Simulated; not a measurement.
Basis-set series for CH₇AlBNOSi. Charge 0, multiplicity 1. The bonds changed during the relaxation, so this is another structure than the one it started from. Geometry: relaxed with PBE0-D4/def2-TZVP. It is one conformer, not always the lowest.

```xyz
13

B     1.4645    0.3996   -1.2986
C     1.2921   -0.9656   -0.9075
N     0.6452   -1.9646   -0.4953
Al   -0.7852   -0.6645   -0.6210
Si   -1.2163    0.4597    1.5174
O    -0.9406    2.0955    1.4136
H     1.4169    0.6875   -2.4565
H     1.7955    1.1759   -0.4484
H     1.0768   -2.8659   -0.3195
H    -1.6492   -0.9021   -1.9241
H    -0.3480   -0.1538    2.5729
H    -2.6203    0.3405    1.9955
H    -0.1314    2.3576    0.9717
```

```csv
functional,basis,functions,energy (Eh),HOMO (eV),LUMO (eV)
PBE0-D4,def2-TZVPP,306,-728.72116,-7.09,-1.39
PBE0-D4,def2-QZVPP,578,-728.75002,-7.10,-1.42
ωB97M-V,def2-TZVPP,306,-729.06174,-9.11,0.48
ωB97M-V,def2-QZVPP,578,-729.08906,-9.13,0.25
```

Question: Give the rows for def2-SVP. (Best estimate.)

Answer: the program gave:
```tsv
functional	basis	functions	energy (Eh)	HOMO (eV)	LUMO (eV)
PBE0-D4	def2-SVP	127	-728.29900	-7.05	-1.35
ωB97M-V	def2-SVP	127	-728.63090	-9.05	0.74
```

Positive LUMOs are unbound and depend on the basis.

Wall-clock times of runs on this molecule (13 atoms): PBE0-D4/def2-SVP single point, 1.2 s; wB97M-V/def2-SVP single point, 6 s; B97M-V/def2-TZVPP single point, 11 s; wB97M-V/def2-TZVPP single point, 15 s; wB97M-V/def2-QZVPP single point, 27 s; PBE0-D4/def2-TZVP vibrational analysis, 3.8 min. They ran on 4 threads of Arm Neoverse V2. The hosts were shared with other jobs. The program was a development build.
